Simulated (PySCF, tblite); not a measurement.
Isomers of C5H10ClFSi. Calculated harmonic vibrations of the isolated species, GFN2-xTB (tblite), most abundant isotopes, no scaling. Against measured fundamentals such values can be off by several per cent, at times by over 20. Modes of hydrogen on silicon can be 10 to 20 % off. One conformer each.

Electronic energies: PBE0/pcSseg-1 single points on the GFN2-xTB geometries (PySCF, gas phase).

| SMILES | electronic energy, lowest = 0 (kJ/mol) |
| --- | --- |
| C=C(C)C[SiH2][C@@H](F)Cl | 1.9 |
| C=C(C)[SiH2][C@@H](F)CCl | 19.6 |
| CC/C(Cl)=C\[SiH2]CF | 0.0 |
| C=C[SiH2][C@@](C)(Cl)CF | 1.0 |
| F[C@H](Cl)[SiH2]CC1CC1 | 25.4 |
| C=CCC[SiH2][C@@H](F)Cl | 19.9 |

Task: How do GFN2-xTB zero-point energies change the relative energies?

Result: 
```tsv
SMILES	ZPE (kJ/mol)	of it from modes above 1550 cm⁻¹	electronic (kJ/mol)	with ZPE, lowest = 0 (kJ/mol)	lowest mode (cm⁻¹)	rings
CC/C(Cl)=C\[SiH2]CF	350.9	180.8	0.0	1.4	17	0
C=C[SiH2][C@@](C)(Cl)CF	348.6	181.7	1.0	0.0	24	0
C=C(C)C[SiH2][C@@H](F)Cl	348.5	182.3	1.9	0.8	16	0
C=C(C)[SiH2][C@@H](F)CCl	349.6	181.3	19.6	19.7	18	0
C=CCC[SiH2][C@@H](F)Cl	350.0	181.6	19.9	20.4	25	0
F[C@H](Cl)[SiH2]CC1CC1	353.3	172.4	25.4	29.1	29	1
```

The zero-point energies span 4.8 kJ/mol, from `C=C(C)C[SiH2][C@@H](F)Cl` to `F[C@H](Cl)[SiH2]CC1CC1`. With it `C=C[SiH2][C@@](C)(Cl)CF` becomes the lowest.

Task: And how do the electronic energies of GFN2-xTB itself compare?

Result: `CC/C(Cl)=C\[SiH2]CF` 0.0; `C=C[SiH2][C@@](C)(Cl)CF` 28.7; `C=C(C)C[SiH2][C@@H](F)Cl` 21.7; `C=C(C)[SiH2][C@@H](F)CCl` 35.9; `C=CCC[SiH2][C@@H](F)Cl` 47.6; `F[C@H](Cl)[SiH2]CC1CC1` 21.4 kJ/mol, lowest = 0. Against the energies above, taken from the same isomer `CC/C(Cl)=C\[SiH2]CF`, the largest difference is 27.7 kJ/mol.

Wall time of the runs with 18 atoms in the input: PBE0/pcSseg-1 NMR shielding in PySCF (6 runs), 33 to 67 s each. They ran on one thread of various Arm Neoverse processors. The hosts were shared with other jobs.
